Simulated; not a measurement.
Values are calculated unless marked as measured or tabulated.
Problem. The table gives one normalised radial function P(r) = r R(r) of No27+ in [Xe] 4f14 5d7 (r in bohr). Code: a radial shooting solver on a logarithmic mesh with Libxc functionals. Model: scalar-relativistic Kohn-Sham, LDA (Slater exchange, VWN5 correlation), spin-polarised, spherical densities, finite nucleus; open shells are filled with parallel spins first (spin-orbit coupling, left out, can overturn this in heavy ions); Fermi nuclear charge, rms radius 5.9 fm (estimated from 0.836 A^(1/3) + 0.57 fm).

r	P
0.001475	0.2743
0.00169	0.2914
0.001936	0.3079
0.002236	0.3243
0.002562	0.3381
0.002935	0.3494
0.003362	0.3573
0.003852	0.3607
0.004413	0.3584
0.005056	0.3490
0.005839	0.3296
0.00669	0.3007
0.007665	0.2602
0.008781	0.2069
0.01006	0.1401
0.01153	0.0598
0.01321	-0.0325
0.01525	-0.1401
0.01747	-0.2460
0.02002	-0.3483
0.02293	-0.4374
0.02628	-0.5012
0.0301	-0.5264
0.03449	-0.5003
0.03983	-0.4060
0.04563	-0.2509
0.05228	-0.0395
0.0599	0.2068
0.06862	0.4516
0.07862	0.6462
0.09007	0.7373
0.104	0.6718
0.1192	0.4381
0.1365	0.0617
0.1564	-0.3840
0.1792	-0.7855
0.2053	-1.0163
0.2352	-0.9773
0.2717	-0.6089
0.3113	-0.0173
0.3566	0.6664
0.4086	1.2653
0.4681	1.6304
0.5363	1.6939
0.6144	1.4877
0.7096	1.0970
0.8129	0.7025
0.9314	0.3826
1.067	0.1747
1.222	0.0656
1.401	0.0198
1.605	0.0047
1.853	0.0007
2.123	0.0001
2.432	0.0000
2.787	0.0000

Which n and l does it have? It may be an empty orbital.

Solution. n = 5, l = 0: the number of nodes gives n - l - 1 = 4, the rise at small r (about r^(l+1), flatter next to the nucleus through relativity) gives l, and the extent must fit the shell. The curve is that of 5s up; the table hardly tells the two spins apart. 5s up: eigenvalue -1155.9 eV, 4 radial nodes at r = 0.0126, 0.0535, 0.139, 0.312 bohr, <r> = 0.528 bohr, 90 % of the charge inside 0.738 bohr.

The run behind this took 0.27 s of wall time on one thread (processor not recorded).
